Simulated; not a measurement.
Reactions of H4SSeSi (`S[SiH2][SeH]`).

Isolated molecules relaxed with PBE0-D4/def2-TZVP; ΔE leaves out vibrations. CBS: MP2 limit from def2 TZ/QZ plus the TZ coupled-cluster correction, frozen cores. This one scheme is used for every species. def2 core potentials past Kr. For Se, Sn outer-core shells are correlated without core-valence functions, which leaves a few kJ/mol of doubt a bond. Scalar relativity is left out up to krypton. One conformer a species, not always the lowest. Close contacts that the SMILES don't draw, and that count in the energies: Se···B 2.28 Å in `C#CB[SiH2][SeH]`.

| reaction | CCSD/CBS(def2) (kJ/mol) |
| --- | --- |
| `S[SiH2][SeH]` + `N[CH](F)[SnH3]` → `NC(F)[SeH]` + `S[SiH2][SnH3]` | 56 |
| `S[SiH2][SeH]` + `CC([SiH3])=C=N` → `CC([SeH])=C=N` + `[SiH3][SiH2]S` | 122 |
| `S[SiH2][SeH]` + `BC#C` → `C#CB[SiH2][SeH]` + H₂S | 74 |
| `S[SiH2][SeH]` + `N[SiH2][Al]([OH])[Cl]` → `N[SiH2][SiH2][SeH]` + `[OH][Al]([SH])[Cl]` | -57 |
| `S[SiH2][SeH]` + `CC(Cl)C=N` → `C[Se][SiH2]S` + `N=CCCl` | 14 |
| `S[SiH2][SeH]` + H₂ → H₂Se + `[SiH3]S` | 42 |
| `S[SiH2][SeH]` + `[CH3][AlH][C](=N)O` → `[CH3][AlH][C](=N)[SeH]` + `O[SiH2]S` | -27 |
| `S[SiH2][SeH]` + `C[SiH](N)CS` → `SC[SiH2]S` + `C[SiH](N)[SeH]` | -7 |
| `S[SiH2][SeH]` + `P[SeH]` → `P[Se][SiH2][SeH]` + H₂S | -10 |
| `S[SiH2][SeH]` + `OPS` → `OP[SiH2][SeH]` + `SS` | 123 |

Give the CCSD(T)/CBS values in the same order. (An estimate is asked.)

Computed: 55, 121, 65, -57, 12, 47, -29, -7, -11, 124 kJ/mol.

Largest T1 diagnostic: 0.014, for `BC#C`.

Wall-clock times of runs on species here (2 to 14 atoms): PBE0-D4/def2-TZVP relaxation (30 runs), 0.15 s to 3.4 min each; PBE0-D4/def2-TZVP vibrational analysis (19 runs), 0.15 s to 7.7 min each. They ran on 2 to 4 threads of various AMD EPYC, Arm Neoverse and Intel Xeon processors (where recorded). Some hosts were shared, so the times are rough. The program was a development build.
